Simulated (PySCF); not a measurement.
# Correlation energy of Cm⁸⁴⁺ (curium, charge +84)

Starting occupation: [Ne] 3s2. All numbers are calculated (PySCF 2.14, X2C-1e with screened-nucleus spin-orbit coupling, Gaussian nucleus, in an uncontracted even-tempered set (17 s from 13 bohr⁻², ratio 2.6; 15 p from 17 bohr⁻², ratio 2.6; 6 d from 17 bohr⁻², ratio 2.8; 4 f from 230 bohr⁻², ratio 2.8)). Frozen: 1s2; 10 electrons correlated; the 50 highest virtual spinors left out.

MP2 pair energies summed by pair of shells (mhartree):

| pair | energy | share (%) |
| --- | --- | --- |
| 3s1/2-3s1/2 | -120.29 | 22.0 |
| 2p1/2-2p3/2 | -111.98 | 20.5 |
| 2p3/2-2p3/2 | -103.97 | 19.0 |
| 2p3/2-3s1/2 | -56.70 | 10.4 |
| 2p3/2-2s1/2 | -48.46 | 8.9 |
| 2p1/2-2s1/2 | -29.52 | 5.4 |
| 2p1/2-2p1/2 | -27.97 | 5.1 |
| 2p1/2-3s1/2 | -22.10 | 4.0 |
| 2s1/2-2s1/2 | -14.14 | 2.6 |
| 2s1/2-3s1/2 | -11.40 | 2.1 |

Total MP2 correlation energy: -546.53 mhartree.

The virtual space was cut to 56 spinors, which keep -474.59 of the -546.53 mhartree of MP2 correlation.

```
  level  correlation energy (mhartree)
   CCSD                        -511.98
    (T)                          -0.52
CCSD(T)                        -512.50
```

Diagnostics: T1 = 5.1e-05, largest double amplitude 0.074.

Cost of the coupled-cluster step: roughly 25 core-seconds, for 10 occupied and 56 virtual spinors.

The coupled-cluster values are those of the cut space; adding the MP2 remainder, -71.94 mhartree, estimates the full space.

At this charge the one-electron X2C treatment keeps the bare 1/r₁₂, with no two-electron picture change or Breit term. The effect here is smaller than on the frozen 1s shell.
